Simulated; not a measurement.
Reactions of `[CH3][GeH]([F])[SiH3]`.

Isolated molecules relaxed with PBE0-D4/def2-TZVP; ΔE leaves out vibrations. CCSD(T)/CBS is the MP2 limit (def2-TZVPP, def2-QZVPP) plus CCSD(T) − MP2 in def2-TZVPP, frozen cores. This one scheme is used for every species, atoms too. Functionals use def2-TZVPP. No spin–orbit coupling; open shells (•) take unrestricted orbitals. Spin–orbit coupling would lower the free atoms: a little for C, F, Si; clearly for Ge. Elements past krypton have def2 core potentials. Bonds to Ga, Ge, Se, Sn are less sure, by a few kJ/mol each and by 10 to 20 or more in all where they break to atoms, as the def2 sets lack core-valence functions. Scalar relativity is left out up to krypton. One conformer a species, not always the lowest.

| reaction | MP2/CBS(def2) (kJ/mol) | ωB97X-V (kJ/mol) | PBE-D4 (kJ/mol) | ωB97M-V (kJ/mol) | CCSD(T)/CBS(def2) (kJ/mol) |
| --- | --- | --- | --- | --- | --- |
| `[CH3][GeH]([F])[SiH3]` → `[CH2]` (triplet) + `[F][GeH2][SiH3]` | 493 | 484 | 480 | 477 | 477 |
| `[CH3][GeH]([F])[SiH3]` + H₂Se → `[CH3][GeH]([F])[SeH]` + SiH₄ | -65 | -56 | -50 | -58 | -57 |
| `[CH3][GeH]([F])[SiH3]` + `C[S][SnH]([F])[Cl]` → `[CH3][Ge]([F])([F])[SiH3]` + `C[S][SnH2][Cl]` | -18 | -22 | -18 | -23 | -18 |
| `[CH3][GeH]([F])[SiH3]` + H₂S → `[CH3][GeH]([SiH3])[SH]` + H–F | -3 | 19 | 6 | 14 | 5 |
| `[CH3][GeH]([F])[SiH3]` → `C[SiH2][GeH2][F]` | -1 | -3 | -4 | -4 | -1 |
| `[CH3][GeH]([F])[SiH3]` → `[F][GeH2][CH2][SiH3]` | 6 | 12 | 23 | 9 | 10 |
| `[CH3][GeH]([F])[SiH3]` → `C[SiH3]` + `[F][GeH]` | 136 | 129 | 123 | 112 | 127 |
| `[CH3][GeH]([F])[SiH3]` → C• + F• + Ge• + 7 H• + Si• | 3588 | 3593 | 3569 | 3562 | 3584 |
| `[CH3][GeH]([F])[SiH3]` + `[NH2][Ga]([NH2])[NH2]` → `[NH2][GeH]([F])[SiH3]` + `[CH3][Ga]([NH2])[NH2]` | 9 | 7 | 5 | 5 | 9 |
| `[CH3][GeH]([F])[SiH3]` + `[AlH3]` → `[F][GeH]([AlH2])[SiH3]` + CH₄ | -34 | -36 | -51 | -36 | -38 |

Largest T1 diagnostic: 0.014, for `[F][GeH]`.

Wall-clock times of runs on species here (2 to 12 atoms): PBE-D4/def2-TZVPP single point (22 runs), 0.2 to 4.4 s each on 2 to 4 threads; wB97X-V/def2-TZVPP single point (22 runs), 0.4 to 14 s each on 2 to 4 threads; CCSD(T)/def2-TZVPP single point (22 runs), 0.25 s to 4 min each on 2 to 4 threads, plus one NVIDIA H100 GPU for 3 of the runs; MP2/def2-QZVPP single point (13 runs), 4.9 to 30 s each on 2 to 4 threads, plus one NVIDIA H100 GPU for 2 of the runs. They ran on various AMD EPYC, Arm Neoverse and Intel Xeon processors (where recorded). Some hosts and some GPUs were shared, so the times are rough. The program was a development build.
